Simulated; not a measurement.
Consider the formal exchange of groups at the Si–B bond: `BCB(N)[SiH3]` + `C=C(C)[SiH3]` → `C=C(C)[SiH2][SiH3]` + `BCBN`.

Computed with an electronic-structure code on PBE0-D4/def2-TZVP structures; ΔE is electronic, products minus reactants. CCSD(T)/CBS is the MP2 limit (def2-TZVPP, def2-QZVPP) plus CCSD(T) − MP2 in def2-TZVPP, frozen cores. DFT in def2-TZVPP. Each species was taken in one conformer, which may not be the lowest.

`BCB(N)[SiH3]`:

Z-matrix (Å, degrees):
```
C
B 1 1.600
B 1 1.539 2 99.6
H 1 1.091 2 109.4 3 120.3
H 1 1.094 2 108.3 3 -118.9
Si 2 2.022 1 121.4 3 -108.2
N 2 1.393 1 119.2 3 69.9
H 3 1.199 1 121.2 2 84.5
H 3 1.200 1 120.5 2 -90.3
H 6 1.491 2 110.9 1 55.8
H 6 1.492 2 110.8 1 -62.9
H 6 1.494 2 112.6 1 176.7
H 7 1.006 2 123.3 1 179.5
H 7 1.009 2 123.2 1 0.5
```

`C=C(C)[SiH3]`:

Z-matrix (Å, degrees):
```
C
C 1 1.499
H 1 1.095 2 111.1
H 1 1.093 2 111.6 3 -120.8
H 1 1.095 2 111.1 3 118.3
Si 2 1.869 1 118.5 3 -58.7
C 2 1.332 1 122.0 3 121.3
H 6 1.490 2 110.4 1 -58.6
H 6 1.490 2 110.5 1 59.9
H 6 1.486 2 109.9 1 -179.4
H 7 1.085 2 122.1 1 180.0
H 7 1.089 2 121.5 1 -0.0
```

`C=C(C)[SiH2][SiH3]`:

Cartesian coordinates in Å:
```
C -0.744 -0.507 1.985
C 0.068 -0.450 0.931
C 0.734 -1.672 0.373
Si 0.378 1.193 0.089
Si -0.501 1.191 -2.083
H -0.958 -1.449 2.486
H -1.225 0.376 2.392
H 0.470 -2.567 0.944
H 1.823 -1.567 0.385
H 0.450 -1.838 -0.671
H 1.844 1.451 -0.007
H -0.249 2.285 0.884
H -1.978 1.013 -2.047
H 0.082 0.073 -2.877
H -0.194 2.468 -2.784
```

`BCBN`:

Z-matrix (Å, degrees):
```
C
B 1 1.588
B 1 1.539 2 103.0
H 1 1.095 2 106.0 3 117.6
H 1 1.093 2 110.4 3 -121.9
N 2 1.390 1 121.1 3 95.3
H 2 1.198 1 121.2 3 -83.1
H 3 1.200 1 120.9 2 -97.3
H 3 1.199 1 120.8 2 78.6
H 6 1.005 2 122.9 1 179.8
H 6 1.007 2 123.4 1 0.6
```

| species | r2SCANh-D4 energy (Eh) |
| --- | --- |
| `BCB(N)[SiH3]` | -437.42366 |
| `C=C(C)[SiH3]` | -408.54103 |
| `C=C(C)[SiH2][SiH3]` | -699.21851 |
| `BCBN` | -146.75440 |

(1) Work out ΔE.

Largest T1 diagnostic among the species: 0.013.

## Answers

(1) ΔE = (-699.21851) + (-146.75440) − (-437.42366) − (-408.54103) = -0.00822 Eh = -21.6 kJ/mol. CCSD(T)/CBS gives -19.2 kJ/mol.

In def2-TZVPP, CCSD(T) changes the Hartree–Fock value by +4.2 kJ/mol (the triples alone add +0.8 kJ/mol) and MP2 changes it by +4.2 kJ/mol. At CCSD(T), def2-SVP lies +6.7 kJ/mol from the extrapolated value and def2-TZVPP +1.2 kJ/mol.

Wall-clock times of runs on species here (11 to 15 atoms): PBE0-D4/def2-TZVPP single point (4 runs), 2.4 to 4.8 s each; CCSD(T)/def2-SVP single point (4 runs), 3.8 to 9 s each; r2SCANh-D4/def2-TZVPP single point (4 runs), 3.4 to 8 s each; PBE0-D4/def2-TZVP relaxation (4 runs), 30 to 85 s each; PBE0-D4/def2-TZVP vibrational analysis (4 runs), 2.3 to 4.9 min each; CCSD(T)/def2-TZVPP single point (4 runs), 93 s to 18 min each. They ran on 2 to 4 threads of various Arm Neoverse and Intel Xeon processors. The hosts were shared with other jobs. The program was a development build.
